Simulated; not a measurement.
Species: Np I. Configuration: [Rn] 5f4 6d1 7s2. All-electron calculation, scalar-relativistic Kohn-Sham, PBEsol, spin-polarised, spherical densities, finite nucleus; open shells are filled with parallel spins first (spin-orbit coupling, left out, can overturn this in heavy ions); Fermi nuclear charge, rms radius 5.7436 fm. Program: a radial shooting solver on a logarithmic mesh with Libxc functionals.

Unscreened Slater integrals over Kohn-Sham orbitals (eV). They are taken over the spin-up orbitals.

| integral | value |
|---|---|
| F0(6d,6d) | 7.9208 |
| F2(6d,6d) | 4.0209 |
| F4(6d,6d) | 2.6167 |
| F0(6d,7s) | 6.8534 |
| G2(6d,7s) | 2.7396 |
| F0(6d,5f) | 10.014 |
| F2(6d,5f) | 3.2087 |
| F4(6d,5f) | 1.7103 |
| G1(6d,5f) | 2.0775 |
| G3(6d,5f) | 1.4747 |
| G5(6d,5f) | 1.0886 |
| F0(6d,6p) | 9.6859 |
| F2(6d,6p) | 4.2137 |
| G1(6d,6p) | 4.3413 |
| G3(6d,6p) | 2.7004 |
| F0(7s,7s) | 6.2666 |
| F0(7s,5f) | 7.9046 |
| G3(7s,5f) | 0.53104 |
| F0(7s,6p) | 7.7272 |
| G1(7s,6p) | 0.72744 |
| F0(5f,5f) | 17.897 |
| F2(5f,5f) | 8.7333 |
| F4(5f,5f) | 5.6399 |
| F6(5f,5f) | 4.1172 |
| F0(5f,6p) | 15.143 |
| F2(5f,6p) | 6.9411 |
| G2(5f,6p) | 4.9609 |
| G4(5f,6p) | 3.5939 |
| F0(6p,6p) | 13.804 |
| F2(6p,6p) | 7.5293 |

Derived for the open shells (J is the average intra-shell exchange parameter used in DFT+U). 5f: F4/F2 = 0.646, F6/F2 = 0.471, J = (286 F2 + 195 F4 + 250 F6)/6435 = 0.7190 eV. 6d: Racah B = F2/49 - 5 F4/441 = 0.05239 eV, C = 35 F4/441 = 0.2077 eV, C/B = 3.96, F4/F2 = 0.651, J = (F2 + F4)/14 = 0.4741 eV.

Cost: the run behind this took 4 s on one thread (processor not recorded).
